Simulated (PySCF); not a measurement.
C₃H₆AlF₃. Atoms are numbered in the order given.

```xyz
13

Al    -0.0545     0.2535     0.9805
C      0.0106    -0.2846    -0.9674
F     -1.1046     0.0366    -1.6699
F      0.2144    -1.6099    -1.1721
F      1.0440     0.3552    -1.5891
C     -1.0905     1.8526     1.3728
H     -0.5951     2.7355     0.9292
H     -1.2131     2.0488     2.4498
H     -2.0928     1.8030     0.9140
C      1.0008    -0.8457     2.1899
H      0.9292    -0.5381     3.2452
H      2.0665    -0.8089     1.9008
H      0.7041    -1.9069     2.1220
```

The structure is a stationary point at ωB97X-D3(BJ)/def2-SVP.

Calculation: ωB97X/def2-TZVP (PySCF).

Atomic charges (e):

| atom | Löwdin | meta-Löwdin | Mulliken | IAO |
|---|---|---|---|---|
| Al1 | 0.35 | 0.89 | 0.67 | 1.10 |
| C2 | -0.70 | 0.51 | 0.26 | 0.48 |
| F3 | 0.16 | -0.29 | -0.19 | -0.30 |
| F4 | 0.16 | -0.29 | -0.19 | -0.30 |
| F5 | 0.15 | -0.29 | -0.19 | -0.30 |
| C6 | -0.48 | -0.66 | -0.60 | -0.82 |
| H7 | 0.15 | 0.13 | 0.14 | 0.16 |
| H8 | 0.14 | 0.13 | 0.13 | 0.15 |
| H9 | 0.14 | 0.13 | 0.14 | 0.16 |
| C10 | -0.48 | -0.66 | -0.60 | -0.82 |
| H11 | 0.14 | 0.13 | 0.13 | 0.15 |
| H12 | 0.14 | 0.13 | 0.14 | 0.16 |
| H13 | 0.14 | 0.13 | 0.14 | 0.16 |
